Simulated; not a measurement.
Question: Numerical settings for neutral copernicium, [Rn] 5f14 6d10 7s2. Method: scalar-relativistic Kohn-Sham, PBEsol, spin-unpolarised, spherical densities, finite nucleus; Fermi nuclear charge, rms radius 6.07 fm (estimated from 0.836 A^(1/3) + 0.57 fm); computed with a radial shooting solver on a logarithmic mesh with Libxc functionals. The defaults (mesh step 0.008 in ln r, mesh end at 40 bohr or more with all orbitals vanishing there, Anderson mixing 0.5 over 9 steps, residual threshold near 1e-9 with the energy settled to 1e-9 hartree or 1e-11 of itself, here a cap of 84 iterations) give E = -46898.686 hartree and 6d at -8.125 eV in 15 iterations. Run on one thread of a shared host, so times are rough (Arm Neoverse N1): 0.26 s of CPU time, 0.26 s wall, 15 iterations on 2440 mesh points. One setting is changed at a time: mesh step in ln r 0.005; mesh step in ln r 0.08; mesh step in ln r 0.012; mesh end (bohr) 400; mesh end (bohr) 8; residual threshold 1e-16; residual threshold 0.1; mixing 0.2; linear mixing, mixing 0.2; linear mixing, mixing 0.05; mixing history 3; iteration cap 8. Which runs fail to converge, and which converge to a wrong energy?

Answer: Not converged within the cap: mesh step in ln r 0.08; residual threshold 1e-16; linear mixing, mixing 0.2; linear mixing, mixing 0.05; iteration cap 8. No run marked as converged misses the energy by more than 1 mhartree.
